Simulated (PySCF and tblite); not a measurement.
Results of a calculation; reference values are marked as such.
C₄H₃F₃O₂, numbered as in [CH3:1][O:2][C:3](=[O:4])[C:5]([F:6])=[C:7]([F:8])[F:9].

Conformers came from 90 starts (ETKDG and KDG, MMFF94s, GFN2-xTB); geometries are PBE0-D3(BJ)/def2-SVP. Energies: PBE0-D3(BJ)/def2-TZVP (IEF-PCM, chloroform), with GFN2-xTB thermal terms (modes under about 100 cm⁻¹ blended into free rotors). Symmetry numbers and mirror images are counted. Conformers within 3 kcal/mol (GFN2-xTB free energy) were kept, 8 at most. (PySCF 2.14, tblite 0.8.)

Rotational constants are equilibrium values for the commonest isotopes; dipoles come from the energy level named and are polarised by its solvent model.

Torsions listed: C1–O2–C3–O4, O2–C3–C5–F6.

```
conformer     shape  symmetry
        1   0°, -1°        Cs
        2  0°, 178°        Cs
```

Give the rotational constants and dipole components.


```csv
conformer,A (MHz),B (MHz),C (MHz),abs μa (D),abs μb (D),abs μc (D),κ,Ic−Ia−Ib (u Å²)
1,3342,1052,804,1.32,0.88,0.01,-0.80,-3.2
2,2691,1212,840,0.56,3.23,0.06,-0.60,-3.3
```

Which type of transition is strongest for conformer 1?

a-type, since that component is clearly the largest; the top is near-prolate.

Cost: the run behind this (12 atoms in its input) took 2.2 min (wall time) on one thread of Arm Neoverse V2. The host was shared, so the time is rough.
